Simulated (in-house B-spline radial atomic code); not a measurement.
Radial electron density of Po8+, [Xe] 4f14 5d8. Computed with a B-spline radial code for spherical atoms: scalar-relativistic (X2C) RPBE, spin-polarised, spherical fractional occupations, Fermi nucleus of rms radius 5.5628 fm.

One-electron X2C: radii and densities carry no picture-change correction, so inner-shell <1/r> comes out high (for 1s by about 2 % at Z = 33, 5 % at 54, 10 % at 75, 30 % at 118) and <r> low.

Columns: r (bohr), 4πr²n(r) (electrons per bohr), bar.

```
0.000238    3.784 #
0.000293    4.993 #
0.000359    6.514 ##
0.000442    8.513 ##
0.000543    11.05 ###
0.000667    14.27 ####
0.000819    18.33 #####
 0.00101    23.53 ######
 0.00124    29.83 ########
 0.00152    37.45 ##########
 0.00187    46.71 #############
 0.00229    57.26 ################
 0.00282    69.49 ###################
 0.00346    82.46 #######################
 0.00426    95.84 ##########################
 0.00523      108 ##############################
 0.00642    117.7 ################################
 0.00789    123.3 ##################################
  0.0097    123.6 ##################################
  0.0119    118.8 #################################
  0.0146    110.9 ###############################
   0.018    104.5 #############################
  0.0221    105.3 #############################
  0.0272    117.3 ################################
  0.0334    137.4 ######################################
   0.041    155.7 ###########################################
  0.0504    159.6 ############################################
  0.0619    145.7 ########################################
  0.0761      128 ###################################
  0.0935    127.3 ###################################
   0.115    143.9 ########################################
   0.141    149.8 #########################################
   0.173    125.3 ###################################
   0.213    92.72 ##########################
   0.262    88.71 ########################
   0.322    101.9 ############################
   0.395    94.21 ##########################
   0.485    63.59 ##################
   0.597    38.02 ##########
   0.733    29.02 ########
   0.901    24.52 #######
    1.11    16.44 #####
    1.36    7.988 ##
    1.67    2.663 #
    2.05    0.593 
    2.52  0.07836 
     3.1 0.005088 
    3.81 0.0001522
```

On this grid the curve has 4 maxima, near 0.0097, 0.0504, 0.141, 0.322 bohr.

The 5d up radial function P(r) = rR(r), positive near the nucleus:

```csv
r (bohr),P
0.00523,0.001309
0.00789,0.003782
0.0119,0.01067
0.018,0.02906
0.0272,0.07336
0.041,0.1638
0.0619,0.3034
0.0935,0.4055
0.141,0.2519
0.213,-0.253
0.322,-0.5873
0.485,-0.06599
0.733,0.862
1.11,1.062
1.67,0.5189
2.52,0.09594
3.81,0.004247
```

The run behind this took 0.58 s (wall time) on one thread (processor not recorded).
